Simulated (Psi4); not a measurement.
C3H9O2Sn (SMILES C[CH](C)[Sn]([OH])[OH]), doublet, at a GFN2-xTB geometry (such geometries of metal compounds can be far from the true shape) (the spin is typed, not shown lowest) (all electrons, no relativity).

Input for Psi4:
```
memory 2 GB

molecule mol {
0 2
Sn    0.464040    0.331984    0.508524
C    -0.709882   -1.049571   -1.499258
C     0.016803   -2.341414   -1.650737
C    -0.720057   -0.115123   -2.655689
H    -1.648730   -1.114205   -0.959609
H    -0.535378   -3.000845   -2.330105
H     1.009492   -2.194597   -2.074622
H     0.103806   -2.859889   -0.697112
H    -1.032920    0.879140   -2.342721
H    -1.436994   -0.458933   -3.409449
H     0.257873   -0.054229   -3.129525
O    -0.756146    1.978942    0.373286
H    -1.351570    2.115459    1.107192
O    -0.483324   -0.437536    2.198383
H    -0.173002   -1.205715    2.670493
}

set {
  basis 3-21g
  reference uks
  scf_type pk
}

energy('scan')
print_variables()
```

Q: What is the computed number of basis functions (SCAN/3-21G (Psi4 1.11))?

A: 96

Q: Predict the total energy from SCAN/3-21G.

A: -6268.247296 Ha

Q: Give the <S^2> at the level SCAN/3-21G.

A: 0.763

Q: Estimate the nuclear repulsion energy that SCAN/3-21G returns for this input.

A: 581.4594 Eh

Q: What dipole moment does SCAN/3-21G give?

A: 2.78 D

These values belong to the state on which the SCF converged, which isn't shown to be the lowest.
